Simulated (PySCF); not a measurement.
## Correlation energy of Lr⁸⁸⁺ (lawrencium, charge +88)

[Ne] 3s2 3p3, high-spin 4S determinant. Computed with PySCF 2.14 in an even-tempered Gaussian basis (16 s from 36 bohr⁻², ratio 2.5; 13 p from 46 bohr⁻², ratio 2.5; 4 d from 170 bohr⁻², ratio 2.7; 4 f from 260 bohr⁻², ratio 2.7), with scalar relativity by spin-free X2C-1e. Frozen: 1s2; 13 electrons correlated; the 18 highest virtual orbitals of each spin left out.

| level | correlation energy (mhartree) |
| --- | --- |
| CCSD | -628.81 |
| (T) | -0.20 |
| CCSD(T) | -629.01 |

Diagnostics: T1 = 5.2e-05, D1 = 0.0001, largest double amplitude 0.009.

Spin-orbit coupling is strong in this species (close to jj coupling), so the high-spin LS determinant is a model state, not a physical level.

Cost of the coupled-cluster step: of the order of 50 core-seconds, for 13 correlated electrons.

At this charge the one-electron X2C treatment keeps the bare 1/r₁₂, with no two-electron picture change or Breit term. The effect here is smaller than on the frozen 1s shell; and a scalar Hamiltonian misses the large spin-orbit splitting of the p shells, which matters for ns² → np² pairs.

Spin-orbit coupling is strong in this species, so the high-spin LS determinant is a model state.
